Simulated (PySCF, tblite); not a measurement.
Isomers of C5H7F2OS (doublet state), one GFN2-xTB conformer each. Single-point energies are computed at B3LYP/pcH-1 (PySCF, gas phase, no added dispersion term), electronic only. GFN2-xTB treats the open shell by occupation alone, and not every SCF solution was tested for stability.

Task: Rank them by B3LYP/pcH-1 energy, lowest first (kJ/mol).
A. `[O:1]=[S@@:2]1[C@H:3]([CH2:4][F:5])[CH:6][CH2:7][C@@H:8]1[F:9]` (doublet state) with S2–C3–C4–F5 80°, O1–S2–C3–C4 47°, S2–C3–C6–C7 -49°, C3–C6–C7–C8 48°, C6–C7–C8–F9 98°
B. `[O:1]=[S@@:2]1[C:3]([CH2:4][F:5])[CH2:6][CH2:7][C@@H:8]1[F:9]` (doublet state) with S2–C3–C4–F5 113°, O1–S2–C3–C4 50°, S2–C3–C6–C7 6°, C3–C6–C7–C8 29°, C6–C7–C8–F9 69°

Result: B (0.0), A (20.2).

Neighbours under 21 kJ/mol apart (O=[S@@]1[C](CF)CC[C@@H]1F and O=[S@]1[C@@H](F)C[CH][C@H]1CF) can change places with a better method, another conformer or zero-point energy. GFN2-xTB itself gives, in the same order: 0.0, 9.2. Both levels put the same isomer lowest.

Task: What happens when harmonic zero-point energies from GFN2-xTB frequencies are added?

Result: 
```json
{"SMILES": "O=[S@@]1[C](CF)CC[C@@H]1F", "ZPE (kJ/mol)": "295.9", "electronic (kJ/mol)": "0.0", "with ZPE (kJ/mol)": "0.0"}
{"SMILES": "O=[S@]1[C@@H](F)C[CH][C@H]1CF", "ZPE (kJ/mol)": "293.7", "electronic (kJ/mol)": "20.2", "with ZPE (kJ/mol)": "18.0"}
```

The zero-point energies span 2.2 kJ/mol. The order is unchanged.

Task: As an exercise, what shares would exp(−E/RT) give at 500 K from these electronic energies alone (no entropy, no degeneracies)?

Result: RT = 4.157 kJ/mol: O=[S@@]1[C](CF)CC[C@@H]1F 99.2 %, O=[S@]1[C@@H](F)C[CH][C@H]1CF 0.8 %.

Wall-clock times with 16 atoms in the input: PySCF (2 runs), 2 to 2.4 min each. They ran on one thread of Arm Neoverse V1 or Arm Neoverse V2. The hosts were shared with other jobs, which can slow a run.
